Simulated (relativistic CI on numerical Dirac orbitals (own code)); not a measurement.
Computed by Dirac-Coulomb-Breit CI, separate exchange-only KLI orbitals for each configuration, QED by a radiative potential, unscaled Slater integrals (own radial code, finite nucleus).

CI space (outside the closed core [Ar] 3d10): 4s2.4p6.4d2, 4s2.4p6.4d.4f, 4s2.4p5.4d3, 4s2.4p5.4d2.4f, 4s.4p6.4d3, 4s.4p6.4d2.4f, 4s2.4p6.4f.5s, 4s2.4p6.4d.5s, 4s2.4p6.4d.5p, 4s2.4p6.4d.5d, 4s2.4p5.4d2.5s, 4s2.4p6.4d.5f, 4s2.4p6.4d.5g, 4s2.4p6.5s.5p, 4s.4p6.4d2.5s, 4s2.4p6.4d.6s, 4s2.4p6.4d.6d, 4s2.4p6.4d.6g, 4s2.4p6.4f2, 4s2.4p5.4f3, 4s.4p6.4f3, 4p6.4d4, 4p5.4d5, 4p5.4d4.4f, 4s2.4p6.4f.5p, 4s2.4p5.4f2.5p, 4s.4p6.4f2.5p, 4s2.4p6.5s2, 4s2.4p5.4f.5s2, 4s.4p6.4f.5s2, 4s2.4p6.5p2, 4s2.4p5.4f.5p2, 4s.4p6.4f.5p2, 4p6.4d3.5s, 4p5.4d4.5s, 4p5.4d3.4f.5s, 4s.4p6.4d.5s2, 4s.4p5.4d.4f.5s2, 4p6.4d.4f.5s2. Double excitations out of closed p, d and f shells are left out; levels of such configurations are missing from the list, as are those of other unlisted configurations, and high levels can miss mixing partners. These lack a partner that the ground configuration has and come out too high: 4s2.4p5.4d2.5s, 4s.4p6.4d2.5s.

At this charge energies of transitions that change n are usually good to better than 1 %, and those within a shell (Δn = 0) to a few per cent.

Outline of the computed level scheme of Bk LX. Lowest level of each configuration: 4s2.4p6.4d2 3F_2 at 0.000 eV; 4s2.4p5.4d3 3D°_2 at 248.199 eV; 4s2.4p6.4d.4f 3H°_4 at 368.282 eV.

Some strong electric-dipole decays among the lowest 45 levels: 4s2.4p6.4d.4f 3F°_2 → 4s2.4p6.4d2 3F_2 (3.2e+12 s⁻¹); 4s2.4p5.4d3 3D°_1 → 4s2.4p6.4d2 3F_2 (2.1e+12 s⁻¹); 4s2.4p5.4d3 3D°_1 → 4s2.4p6.4d2 3P_0 (6.6e+11 s⁻¹); 4s2.4p5.4d3 3F°_2 → 4s2.4p6.4d2 3F_2 (5.5e+11 s⁻¹); 4s2.4p5.4d3 3G°_3 → 4s2.4p6.4d2 3F_2 (4.6e+11 s⁻¹); 4s2.4p5.4d3 3D°_1 → 4s2.4p6.4d2 3F_2 (2.7e+11 s⁻¹); 4s2.4p5.4d3 3P°_2 → 4s2.4p6.4d2 3F_2 (1.9e+11 s⁻¹); 4s2.4p6.4d.4f 3F°_3 → 4s2.4p6.4d2 3F_2 (4.7e+10 s⁻¹).

LS names give the leading component of a level, which can be under half, so a name can repeat, a term be missing and a line seem to break the LS rules.

Time and hardware: the calculation behind this took 15 s on one thread of Arm Neoverse V1. The host was shared with other jobs.
